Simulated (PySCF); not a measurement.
**Working out the ionisation energy of Au+**

Au+ [Xe] 4f14 5d10 (1S) → Au(2+) [Xe] 4f14 5d9 (2D). Computed with PySCF 2.14 in ANO-RCC-VDZP, with scalar relativity by spin-free X2C-1e. Frozen: [Xe] 4f14. Energies in hartree (1 hartree = 27.21139 eV):

| part | Au+ (lower) | Au(2+) (upper) |
| --- | --- | --- |
| UHF | -19007.816303 | -19007.103363 |
| CCSD correlation | -0.241675 | -0.185636 |
| (T) | -0.003270 | -0.002346 |

**Question.** What does Hartree-Fock give?

**Answer.** (-19007.103363) − (-19007.816303) = 0.712940 hartree = 19.400 eV.

**Question.** What do CCSD and CCSD(T) give?

**Answer.** The CCSD correlation energies differ by 0.056039 hartree = 1.525 eV and the triples by 0.000924 hartree = 0.025 eV, so CCSD gives 20.925 eV and CCSD(T) 20.950 eV.

A first-order spin-orbit estimate adds -0.716 eV to CCSD(T) (valence), giving 20.234 eV against 20.203 ± 0.025 eV (measured; NIST Atomic Spectra Database, ionization energies).

A double-zeta basis recovers only part of the correlation energy.

What remains against the reference includes basis incompleteness, the frozen core and higher excitations.
